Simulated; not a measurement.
H, configuration 1s1. Calculated with a radial shooting solver on a logarithmic mesh with Libxc functionals: non-relativistic Kohn-Sham, LDA (Slater exchange, VWN5 correlation), spin-polarised, spherical densities, point nucleus; open shells are filled with parallel spins first.

Radial electron density D(r) = 4 pi r^2 rho(r):

r (bohr)  D(r) (e/bohr)
0.08585         0.02357
0.09995         0.03105
0.1164          0.04071
0.1355          0.05309
0.159           0.06973
0.1851          0.08965
0.2154           0.1143
0.2508           0.1442
0.292            0.1798
0.3399           0.2212
0.3957           0.2678
0.4643           0.3211
0.5406           0.3733
0.6293           0.4234
0.7326           0.4667
0.8529           0.4979
0.9929           0.5116
1.156            0.5035
1.356            0.4692
1.579            0.4139
1.838            0.3418
2.14             0.2616
2.491            0.1835
2.9              0.1163
3.377           0.06567
3.963           0.03113
4.613           0.01308
5.37           0.004612
6.252          0.001331

D(r) has 1 maximum, at r = 1.02 bohr.

Time and hardware: the run behind this took 0.05 s (wall time) on one thread (processor not recorded).
